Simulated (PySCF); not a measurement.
# Relativistic terms along the 10-electron series

Hartree-Fock calculated with PySCF 2.14 for the closed shells 1s1/2, 2s1/2, 2p1/2, 2p3/2, each ion in its own even-tempered s, p basis with a Gaussian nucleus. DC is four-component Dirac-Coulomb; Gaunt and Breit enter at first order (for levels, after relaxing the spinors in their mean field); X2C-1e keeps the bare 1/r₁₂; QED is absent.

Interval 3p3/2 − 3p1/2 (empty levels) in eV:

```json
{"ion": "S⁶⁺", "bare X2C-1e": "0.1865", "screened X2C-1e": "0.1631", "DC": "0.1601", "DC+Breit": "0.1527", "bare/DC+Breit": "1.221", "screened/DC+Breit": "1.068"}
{"ion": "Cr¹⁴⁺", "bare X2C-1e": "1.930", "screened X2C-1e": "1.767", "DC": "1.751", "DC+Breit": "1.698", "bare/DC+Breit": "1.136", "screened/DC+Breit": "1.041"}
{"ion": "As²³⁺", "bare X2C-1e": "9.279", "screened X2C-1e": "8.707", "DC": "8.663", "DC+Breit": "8.471", "bare/DC+Breit": "1.095", "screened/DC+Breit": "1.028"}
{"ion": "Mo³²⁺", "bare X2C-1e": "28.67", "screened X2C-1e": "27.26", "DC": "27.19", "DC+Breit": "26.71", "bare/DC+Breit": "1.073", "screened/DC+Breit": "1.021"}
{"ion": "I⁴³⁺", "bare X2C-1e": "83.33", "screened X2C-1e": "80.04", "DC": "79.95", "DC+Breit": "78.82", "bare/DC+Breit": "1.057", "screened/DC+Breit": "1.015"}
{"ion": "Nd⁵⁰⁺", "bare X2C-1e": "147.1", "screened X2C-1e": "141.8", "DC": "141.8", "DC+Breit": "140.0", "bare/DC+Breit": "1.050", "screened/DC+Breit": "1.013"}
{"ion": "Er⁵⁸⁺", "bare X2C-1e": "261.9", "screened X2C-1e": "253.6", "DC": "253.8", "DC+Breit": "250.8", "bare/DC+Breit": "1.044", "screened/DC+Breit": "1.011"}
{"ion": "Au⁶⁹⁺", "bare X2C-1e": "529.7", "screened X2C-1e": "514.6", "DC": "515.7", "DC+Breit": "510.4", "bare/DC+Breit": "1.038", "screened/DC+Breit": "1.008"}
{"ion": "Th⁸⁰⁺", "bare X2C-1e": "997.7", "screened X2C-1e": "971.4", "DC": "975.0", "DC+Breit": "965.5", "bare/DC+Breit": "1.033", "screened/DC+Breit": "1.006"}
{"ion": "Bh⁹⁷⁺", "bare X2C-1e": "2451", "screened X2C-1e": "2390", "DC": "2405", "DC+Breit": "2383", "bare/DC+Breit": "1.028", "screened/DC+Breit": "1.003"}
```

The bare one-electron operator overshoots most at low Z (ratio 1.22 for S⁶⁺, 1.03 for Bh⁹⁷⁺), because the two-electron spin-orbit terms, set mainly by the inner electrons, fall against the nuclear term as σ/Z; here (ratio − 1) × Z is 3.5 for the first ion and 3.0 for the last. From Z = 24 to 107 the DC+Breit interval grows as Z to the power 4.85.

Cost: 10 timed runs behind this needed 76 s to 3.8 min of wall time each (median 2.7 min), on one thread of various Arm Neoverse and Intel Xeon processors. The hosts were shared with other jobs.
